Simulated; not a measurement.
Calculated with an electronic-structure code (gas phase, PBE0-D4/def2-TZVP geometries, no zero-point term in ΔE). CCSD(T)/CBS is the MP2 limit (def2-TZVPP, def2-QZVPP) plus CCSD(T) − MP2 in def2-TZVPP, frozen cores. DFT in def2-TZVPP. B3LYP here is the variant with VWN-RPA as its local correlation; programs differ in this. One conformer a species, not always the lowest.

Consider the isomerisation: `C[SiH2]C(O)(F)F` → `CC(O)(F)[SiH2]F`.

CCSD(T)/CBS gives -132.7 kJ/mol.

Problem. Another level gave -127.5 kJ/mol. Which?
A. B3LYP/def2-TZVPP
B. r2SCAN/def2-TZVPP
C. MP2/def2-TZVPP
D. CCSD(T)/def2-TZVPP

Solution. D. CCSD(T)/def2-TZVPP -127.5, MP2/def2-TZVPP -134.5, r2SCAN -118.2, B3LYP -123.4 kJ/mol.

Largest T1 diagnostic among the species: 0.012.

From PBE to PBE0 (25 % exact exchange), in def2-TZVPP and without D4, ΔE moves by −3.7 kJ/mol.

CCSD(T)/CBS has its own doubt, a few kJ/mol and more with outer-core shells, so smaller differences from it don't rank the levels.

Wall-clock times of runs on species here (12 atoms): PBE0-D4/def2-TZVPP single point (2 runs), 3 to 3.1 s each; CCSD(T)/def2-TZVPP single point (2 runs), 3.2 to 6.9 min each. They ran on 4 threads of Arm Neoverse V2 or Intel Xeon at 2.6 GHz. The hosts were shared, so the times are rough. The program was a development build.
